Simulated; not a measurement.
C2H2B, SMILES `[BH-]C#C` (near-degenerate singlet) (charge -1, multiplicity 1). This singlet lies within 0.05 eV of the relaxed triplet at the level frozen-core fic-MRCISD+Q@CASSCF(2e,2o)/aug-cc-pVTZ.

Cartesian coordinates (Å):
```xyz
5

B     -1.2109    -0.2320     0.0621
C      0.0985     0.0710    -0.3624
C      1.3097     0.3107    -0.7502
H     -2.2215     0.3678     0.2673
H      2.0241    -0.5176    -0.8435
```
Charge -1, spin multiplicity 1.

The restricted HF start is unstable towards unrestricted orbitals.

Problem. Give the natural occupations of the active orbitals, the CASSCF energy and the corrected energy for the program with frozen-core SC-NEVPT2@CASSCF(2e,2o)/aug-cc-pVTZ // PBE0-D3(BJ)/def2-TZVPD.

Solution. 
The natural occupations comes out as 1.93, 0.07 and the CASSCF energy is -101.4799 Ha. The corrected energy is -101.8791 Ha.
